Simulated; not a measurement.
`FC(F)(F)c1ccc(-c2ccc(-c3ccc(-c4ccc(-c5ccc(-c6ccc(C(F)(F)F)nc6)nc5)nc4)nc3)nc2)nc1` with charge +1. Total charge 1; doublet. Geometry r2SCAN-D4/def2-SVP, that of the neutral singlet; atoms count from 1.

Cartesian coordinates in Å:
```
F -6.815 -7.263 -9.601
C -7.356 -7.367 -8.376
F -7.480 -8.675 -8.091
F -8.600 -6.859 -8.450
C -6.530 -6.652 -7.346
C -6.422 -7.132 -6.038
C -5.678 -6.404 -5.116
C -5.052 -5.209 -5.525
C -4.243 -4.382 -4.605
C -3.759 -3.127 -5.017
C -3.001 -2.360 -4.143
C -2.723 -2.854 -2.852
C -1.925 -2.102 -1.861
C -1.706 -2.632 -0.576
C -0.950 -1.919 0.343
C -0.405 -0.672 -0.026
C 0.419 0.138 0.893
C 0.846 -0.311 2.154
C 1.621 0.517 2.957
C 1.966 1.802 2.494
C 2.786 2.737 3.291
C 3.113 2.528 4.641
C 3.898 3.457 5.314
C 4.357 4.597 4.628
C 5.201 5.627 5.274
C 5.743 5.485 6.561
C 6.528 6.506 7.097
C 6.744 7.641 6.314
C 7.579 8.799 6.815
F 6.855 9.925 6.890
F 8.071 8.551 8.045
F 8.618 9.039 6.004
N 6.244 7.803 5.087
C 5.498 6.825 4.584
N 4.036 4.807 3.338
C 3.284 3.920 2.702
N 1.568 2.233 1.282
C 0.831 1.437 0.520
N -0.620 -0.159 -1.252
C -1.347 -0.844 -2.125
N -3.179 -4.058 -2.459
C -3.904 -4.785 -3.299
N -5.165 -4.757 -6.788
C -5.877 -5.454 -7.666
H -6.913 -8.065 -5.750
H -5.593 -6.762 -4.089
H -3.993 -2.780 -6.026
H -2.631 -1.385 -4.464
H -2.143 -3.602 -0.331
H -0.792 -2.329 1.343
H 0.592 -1.312 2.512
H 1.968 0.156 3.928
H 2.745 1.651 5.180
H 4.133 3.298 6.368
H 5.570 4.581 7.149
H 6.965 6.423 8.093
H 5.094 6.963 3.576
H 3.041 4.124 1.654
H 0.526 1.819 -0.460
H -1.476 -0.364 -3.102
H -4.228 -5.760 -2.913
H -5.934 -5.053 -8.685
```

Single mean-field runs in def2-SVP are fitted with def2-universal-jkfit.

(1) Estimate the Mulliken populations of the heavy atoms from the PBE0/def2-SVP orbitals of the program.

(2) Where does the spin sit?

(3) And the Mayer bond orders between heavy atoms (over 0.3, the first 40 of 49)?

Answers

(1) 
```tsv
atom	charge (e)	spin (α − β)
F1	-0.18	0.00
C2	0.64	0.00
F3	-0.18	0.00
F4	-0.17	0.00
C5	-0.24	0.06
C6	0.08	-0.03
C7	-0.03	0.06
C8	0.05	-0.03
C9	-0.02	0.12
C10	0.06	-0.05
C11	-0.02	0.08
C12	0.06	0.00
C13	-0.02	0.14
C14	0.06	-0.05
C15	-0.01	0.06
C16	0.06	0.03
C17	-0.03	0.12
C18	0.04	-0.03
C19	-0.02	0.05
C20	0.07	0.06
C21	-0.03	0.07
C22	0.04	0.00
C23	-0.02	0.01
C24	0.07	0.09
C25	-0.05	0.00
C26	0.03	0.04
C27	0.03	-0.03
C28	-0.16	0.07
C29	0.66	0.00
F30	-0.17	0.00
F31	-0.18	0.00
F32	-0.17	0.00
N33	-0.14	-0.03
C34	0.12	0.06
N35	-0.15	-0.02
C36	0.13	0.06
N37	-0.15	0.00
C38	0.12	0.04
N39	-0.16	0.02
C40	0.09	0.02
N41	-0.17	0.03
C42	0.08	0.00
N43	-0.17	0.02
C44	0.12	-0.02
```
Mulliken values depend strongly on the basis.

(2) Summed by element: F 0.01, C 1.00, N 0.01, H -0.02, of 1 unpaired in all. Largest on single atoms: C13 0.14, C17 0.12, C9 0.12.

(3) F1–C2 1.12 (1.34 Å); C2–F3 1.12 (1.34 Å); C2–F4 1.15 (1.35 Å); C2–C5 0.95 (1.50 Å); C5–C6 1.42 (1.40 Å); C5–C44 1.33 (1.40 Å); C6–C7 1.42 (1.39 Å); C7–C8 1.35 (1.41 Å); C8–C9 1.03 (1.48 Å); C8–N43 1.50 (1.35 Å); C9–C10 1.36 (1.41 Å); C9–C42 1.29 (1.41 Å); C10–C11 1.43 (1.39 Å); C11–C12 1.31 (1.41 Å); C12–C13 1.06 (1.48 Å); C12–N41 1.47 (1.35 Å); C13–C14 1.34 (1.41 Å); C13–C40 1.26 (1.41 Å); C14–C15 1.45 (1.39 Å); C15–C16 1.29 (1.41 Å); C16–C17 1.08 (1.48 Å); C16–N39 1.46 (1.35 Å); C17–C18 1.32 (1.41 Å); C17–C38 1.25 (1.41 Å); C18–C19 1.49 (1.39 Å); C19–C20 1.28 (1.41 Å); C20–C21 1.08 (1.48 Å); C20–N37 1.46 (1.35 Å); C21–C22 1.33 (1.40 Å); C21–C36 1.26 (1.41 Å); C22–C23 1.49 (1.39 Å); C23–C24 1.30 (1.41 Å); C24–C25 1.05 (1.48 Å); C24–N35 1.47 (1.35 Å); C25–C26 1.37 (1.40 Å); C25–C34 1.30 (1.41 Å); C26–C27 1.44 (1.39 Å); C27–C28 1.37 (1.40 Å); C28–C29 0.92 (1.51 Å); C28–N33 1.49 (1.33 Å).
